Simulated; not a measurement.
The input:
Input:
```yaml
crystal:
  periodic: [false, false, false]
  atoms:
    - {symbol: C, position_ang: [-1.28632769, 0.05918624, 0.01517944]}
    - {symbol: C, position_ang: [0.00059880, 0.00960336, 0.00809238]}
    - {symbol: C, position_ang: [1.28572888, -0.06878959, -0.02327182]}
basis:
  gaussian:
    orbitals: def2-QZVP.json
magnetization: {spin_polarized: false}
correlation: {method: mp2}
```
The basis file holds def2-QZVP in the JSON format of the Basis Set Exchange. The three C 1s core orbitals are kept frozen in MP2. The reference is the restricted Hartree–Fock singlet, which unrestricted orbitals would lower.

Problem. Estimate the number of basis functions that MP2/def2-QZVP returns for this input.

Solution. 171

Problem. Give the total energy at the level MP2/def2-QZVP.

Solution. -113.819473 Ha

Problem. Predict the MP2 correlation energy from MP2/def2-QZVP.

Solution. -0.4226 Eh
